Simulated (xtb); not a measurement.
F$_{6}$Se, triplet, geometry from GFN2-xTB (a higher spin typed on purpose: for a closed-shell molecule this is an excited state). Base run: GFN2-xTB in xtb 6.7.1.

The xtb input:
```
$ xtb mol.xyz --gfn 2 --chrg 0 --uhf 2 --json

# file mol.xyz
7

F      1.10914278    -1.83390655    -0.26079841
Se     0.02452152    -0.00240968    -0.04108596
F      1.47453512     1.55844914    -0.24167999
F     -1.20518541    -1.08465898     0.44499506
F     -1.22685075     0.14212501    -1.77089370
F      0.70282702    -0.08429687     1.52509206
F     -0.94710561     1.31139148     0.45849858
```

The base run was repeated with changes; each row names its change, and settings that it needs were set with it.

| change | ΔE vs base (kcal/mol) | SCF cycles | dipole (D) |
|---|---|---|---|
| base | 0.000 | 17 | 0.37 |
| charge = 1; multiplicity = 2 | 402.0 | 24 | - |
| charge = 0; multiplicity = 7 | 413.5 | 29 | 2.59 |
| charge = 0; multiplicity = 5 | 196.2 | 39 | 0.97 |
| charge = -1; multiplicity = 2 | -274.7 | 11 | - |
| charge = 0; multiplicity = 1 | -27.39 | 12 | 0.41 |
| charge = 1; multiplicity = 4 | 432.8 | 34 | - |
| charge = 2; multiplicity = 3 | 986.6 | 30 | - |

All states are at the same geometry, so the differences are vertical. In GFN-xTB differences between charges lack an empirical shift and aren't ionisation energies, and spin states lack spin polarisation.
